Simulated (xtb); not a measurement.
Br3Pb (SMILES [Br][Pb-]([Br])[Br]), charge -1, singlet, from a rough starting geometry (GFN-xTB shapes and energies of metal compounds can be far from the true ones).

xtb was given this input:
```
$ xtb mol.xyz --gfn 2 --chrg -1 --opt vtight --json

# file mol.xyz
4

Pb     0.00503359    -0.03589818     0.88287604
Br     0.60365614    -2.38173211    -0.28147536
Br     1.73862271     1.69750863    -0.29477540
Br    -2.34430248     0.64627406    -0.26799297
```

Question: Give the HOMO-LUMO gap at the level GFN2-xTB run with xtb 6.7.1.

Answer: 5.20 eV

Question: What total energy at the end of the optimisation does GFN2-xTB give?

Answer: -15.0331 Eh
